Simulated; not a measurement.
The structure below was handed to an optimiser as a first guess. C3H9Ge (intended: SMILES C[C](C)[GeH3]), every atom displaced at random, sigma 0.40 A.

```xyz
13

C     -0.1996     1.5131     0.7355
C     -0.3404     0.5805     0.1949
C     -1.8588    -1.2332    -0.6628
Ge     1.4517    -0.2963    -0.4508
H     -1.1298     1.8071    -0.5914
H     -0.4674     1.2247     1.5479
H      0.9765     2.5874    -0.2506
H     -2.3998    -1.0092    -1.2164
H     -0.7536    -1.6376     0.5515
H     -1.5366    -1.5107     0.9590
H      1.1464    -1.7461     0.6621
H      2.2519    -0.8727    -1.6908
H      2.8596     0.5930     0.2118
```
Charge 0, spin multiplicity 2.

### Question
Where does a relaxation with B3LYP (VWN5)/def2-TZVP, unrestricted as run take it?

### Answer
After 68 energy evaluations the energy has fallen by 22.52 eV and it ends as separated C3H7Ge + H2 (closest contact H8···H9 3.5 Å). Against the start: Newly counted as bonds: C1–H5 (1.65 → 1.09 Å), C1–H7 (1.87 → 1.09 Å), C2–C3 (2.52 → 1.30 Å), Ge4–H11 (1.85 → 1.54 Å). The end point (C1): very flat minimum (lowest mode 8 cm⁻¹; its symmetry is not resolved).

Final geometry:
```xyz
13

C     -0.3139     1.5682     0.3493
C     -0.0147     0.3334    -0.4842
C     -0.9014    -0.3598    -1.1360
Ge     1.8688    -0.2613    -0.5862
H     -1.3780     1.8086     0.3372
H     -0.0060     1.4156     1.3873
H      0.2398     2.4315    -0.0299
H     -1.9651    -0.3682    -1.3300
H     -2.0925    -2.5031     1.4082
H     -2.5355    -2.8635     1.8860
H      2.3829    -0.5674     0.8365
H      1.9867    -1.5127    -1.4670
H      2.7292     0.8787    -1.1713
```

Another start of this set ends 2.07 eV lower at this level (the intended structure, SMILES C[C](C)[GeH3]; Cs). At the end point <S²> = 0.76. Which piece holds the spin is not read from the run. Distances between the pieces and their soft modes are only loosely converged. Bonds are judged by distance (1.2 times the sum of covalent radii, 1.32 for bridging hydrogen, 1.5 where pieces are held stiffly; atoms across a flat four-ring of two O, N, S or halogen bridges, and doubly bridged s-block atoms, are not joined).
